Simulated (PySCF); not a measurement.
HZn (SMILES [ZnH+]), charge +1, singlet, at a GFN2-xTB geometry (such geometries of metal compounds can be far from the true shape).

Input for PySCF:
```python
from pyscf import gto, scf, dft, solvent

mol = gto.Mole()
mol.atom = '''
    Zn   -0.000000   -0.000000   -0.048568
    H     0.000000    0.000000    1.457036
'''
mol.basis = 'def2-tzvp'
mol.charge = 1
mol.spin = 0
mol.verbose = 4
mol.build()

mf = dft.RKS(mol)
mf.xc = 'pbe0'
mf = mf.PCM()
mf.with_solvent.method = 'IEF-PCM'
mf.with_solvent.eps = 78.3553
mf.kernel()
```

**Question.** What does this run give for the HOMO energy, Mulliken (on the basis functions themselves) charges in atom order, nuclear repulsion energy, number of basis functions, HOMO-LUMO gap, total energy?

**Answer.** 
```yaml
HOMO energy: -9.22 eV
Mulliken (on the basis functions themselves) charges in atom order: Zn1 1.05, H2 -0.05
nuclear_repulsion_energy: 10.5442 Eh
number_of_basis_functions: 54
HOMO-LUMO gap: 7.26 eV
total_energy: -1779.571931 Ha
```
